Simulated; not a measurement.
# Relative stability

The two ends of one reaction step of CH8BFO, singlet (PBE0-D4/def2-TZVP).

A:

```tsv
atom	x (Å)	y (Å)	z (Å)
B1	-1.0371	-0.2595	0.0136
C2	-0.1127	-1.4867	-0.3541
H3	-0.9871	0.7122	-0.7237
H4	-2.1286	-0.4727	0.4634
H5	0.3862	1.0859	1.0365
F6	-0.2655	0.4483	1.4338
H7	2.0458	1.6341	-0.0130
O8	1.1597	1.9538	0.1831
H9	-0.5403	-1.9819	-1.2347
H10	0.9163	-1.2204	-0.6216
H11	-0.0706	-2.2393	0.4381
H12	0.6337	1.8260	-0.6211
```

B:

```
12
angstrom
B -1.7614 0.2439 0.4360
C 0.6961 -1.4980 -0.5845
H -1.7586 0.8173 -0.6129
H -2.3445 -0.7760 0.6549
H 0.7601 1.7895 0.9171
F -1.1049 0.8012 1.4426
H 1.0831 -0.4816 -0.5035
O 1.4674 1.9128 0.2779
H -0.1845 -1.5155 -1.2290
H 1.4605 -2.1408 -1.0208
H 0.4370 -1.8794 0.4038
H 1.2497 2.7266 -0.1813
```

Computed with an electronic-structure code (basis: def2-TZVPP); correlated methods freeze the cores. B3LYP uses VWN-RPA correlation.

Question: Which structure is lower at CCSD(T), and by how much? (Judge from chemistry; the value comes from the calculation.)

Answer: The calculation gives: B, by 96.9 kJ/mol (electronic energy, against the other). By their contacts, A is a complex of CH₅B ([BH2][CH3]) + H₂O + HF and B is a complex of BH₂F ([BH2][F]) + CH₄ + H₂O.

All methods give the same order:

```
      method  E(B) − E(A) (kJ/mol)
       SPW92                 -24.5
      PBE-D4                 -74.2
     BLYP-D4                 -98.8
   r2SCAN-D4                 -82.6
      B97M-V                 -95.9
     PBE0-D4                 -80.3
    B3LYP-D4                -100.4
  r2SCAN0-D4                 -85.9
    BHLYP-D4                -108.7
CAM-B3LYP-D4                 -94.7
     wB97X-V                 -94.1
     wB97M-V                 -90.2
      B2PLYP                -102.6
    PBE-QIDH                 -86.8
  RPA on PBE                -102.2
          HF                -155.1
         MP2                 -94.0
        CCSD                -104.7
     CCSD(T)                 -96.9
```

The T1 diagnostic stays at or below 0.011.

Labels in which every atom is bracketed show which atoms are joined, not bond orders.

For scale, one of the runs: CCSD(T)/def2-TZVPP, 236 basis functions, launched by `dft run in.yaml --threads 4 --pin off --events-out ev --progress --plain --max-ram 9574MiB`. The run took 100 s on 4 CPU threads of an Arm Neoverse V2 (shared host), with 4.7 GiB of host memory at its peak.
